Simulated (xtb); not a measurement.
CF₃, charge +1, singlet, from a rough starting geometry (a state made from the parent by changing its charge); GFN2-xTB (xtb).

Here is a job for xtb.
```
$ xtb mol.xyz --gfn 2 --chrg 1 --opt vtight --json

# file mol.xyz
4

F     -0.57591104     1.06003023     0.01866523
C     -0.05146215     0.02142455     0.00412216
F     -0.60383837    -1.05611702    -0.05375624
F      1.22320198    -0.00790882     0.00579880
```

Predict the main parts of the log of this xtb run.


```
   ID    Z sym.   atoms
    1    9 F      1, 3, 4
    2    6 C      2

           -------------------------------------------------
          |                Calculation Setup                |
           -------------------------------------------------

           -------------------------------------------------
          |                 G F N 2 - x T B                 |
           -------------------------------------------------

          ...................................................
          :                      SETUP                      :
          :.................................................:
          :  # basis functions                  16          :
          :  # atomic orbitals                  16          :
          :  # shells                            8          :
          :  # electrons                        24          :
          :  max. iterations                   250          :
          :  Hamiltonian                  GFN2-xTB          :
          :  restarted?                      false          :
          :  GBSA solvation                  false          :
          :  PC potential                    false          :
          :  electronic temp.          300.0000000     K    :
          :  accuracy                    1.0000000          :
          :  -> integral cutoff          0.2500000E+02      :
          :  -> integral neglect         0.1000000E-07      :
          :  -> SCF convergence          0.1000000E-05 Eh   :
          :  -> wf. convergence          0.1000000E-03 e    :
          :  Broyden damping             0.4000000          :
          :  net charge                          1          :
          :  unpaired electrons                  0          :
          ...................................................

 iter      E             dE          RMSdq      gap      omega  full diag
   1    -15.7783399 -0.157783E+02  0.545E+00    7.08       0.0  T
   2    -15.7969749 -0.186350E-01  0.281E+00    5.84       1.0  T
   3    -15.7977804 -0.805532E-03  0.148E+00    6.09       1.0  T
   4    -15.7983684 -0.588009E-03  0.879E-02    5.94       1.0  T
   5    -15.7983756 -0.712913E-05  0.315E-02    5.95       1.6  T
   6    -15.7983754  0.150586E-06  0.128E-02    5.95       3.9  T
   7    -15.7983758 -0.413881E-06  0.175E-03    5.95      28.6  T
   8    -15.7983758 -0.107923E-08  0.433E-04    5.95     115.6  T
   9    -15.7983758 -0.669850E-09  0.574E-05    5.95     871.1  T

[...]
 * total energy  :   -15.7018388 Eh     change       -0.1575629E-11 Eh
 * total energy  :   -15.7063100 Eh     change       -0.4471126E-02 Eh
 * total energy  :   -15.6762349 Eh     change        0.3007506E-01 Eh
 * total energy  :   -15.7096028 Eh     change       -0.3336786E-01 Eh
 * total energy  :   -15.7105235 Eh     change       -0.9207796E-03 Eh
 * total energy  :   -15.7107018 Eh     change       -0.1782287E-03 Eh
 * total energy  :   -15.7108417 Eh     change       -0.1399522E-03 Eh
 * total energy  :   -15.7108720 Eh     change       -0.3030981E-04 Eh
 * total energy  :   -15.7108794 Eh     change       -0.7365838E-05 Eh
 * total energy  :   -15.7108800 Eh     change       -0.5658719E-06 Eh
 * total energy  :   -15.7108802 Eh     change       -0.2474567E-06 Eh
 * total energy  :   -15.7108803 Eh     change       -0.5102418E-07 Eh
   *** GEOMETRY OPTIMIZATION CONVERGED AFTER 12 ITERATIONS ***
         :: total energy             -15.710880263278 Eh    ::
[...]
        15                          0.0453336               1.2336
        16                          0.0454133               1.2358
      -------------------------------------------------------------
                  HL-Gap            0.2189083 Eh            5.9568 eV
             Fermi-level           -0.8034955 Eh          -21.8642 eV

     #   Z          covCN         q      C6AA      α(0)
     1   9 F        0.792     0.125     8.368     3.417
     2   6 C        2.355     0.626    17.704     6.845
     3   9 F        0.792     0.125     8.368     3.417
     4   9 F        0.792     0.125     8.368     3.417

 Mol. C6AA /au·bohr⁶  :        163.238712
 Mol. C8AA /au·bohr⁸  :       3362.882880
 Mol. α(0) /au        :         17.096636

Wiberg/Mayer (AO) data.
largest (>0.10) Wiberg bond orders for each atom

 ---------------------------------------------------------------------------
     #   Z sym  total        # sym  WBO       # sym  WBO       # sym  WBO
 ---------------------------------------------------------------------------
     1   9 F    1.569 --     2 C    1.296     4 F    0.137     3 F    0.137
     2   6 C    3.888 --     4 F    1.296     1 F    1.296     3 F    1.296
     3   9 F    1.569 --     2 C    1.296     4 F    0.137     1 F    0.137
     4   9 F    1.569 --     2 C    1.296     1 F    0.137     3 F    0.137
 ---------------------------------------------------------------------------

Topologies differ in total number of bonds
Writing topology from bond orders to xtbtopo.mol

molecular dipole:
                 x           y           z       tot (Debye)
 q only:       -0.004       0.008      -0.012
   full:       -0.004       0.008      -0.012       0.038
molecular quadrupole (traceless):
                xx          xy          yy          xz          yz          zz
 q only:        0.511      -0.001       0.509       0.017       0.053      -1.021
  q+dip:       -0.352       0.000      -0.351      -0.011      -0.037       0.703
   full:       -0.681       0.001      -0.679      -0.022      -0.071       1.360

optimized geometry written to: xtbopt.xyz

           -------------------------------------------------
          | TOTAL ENERGY              -15.710880263278 Eh   |
          | GRADIENT NORM               0.000021586363 Eh/α |
          | HOMO-LUMO GAP               5.956796987945 eV   |
           -------------------------------------------------

normal termination of xtb
```
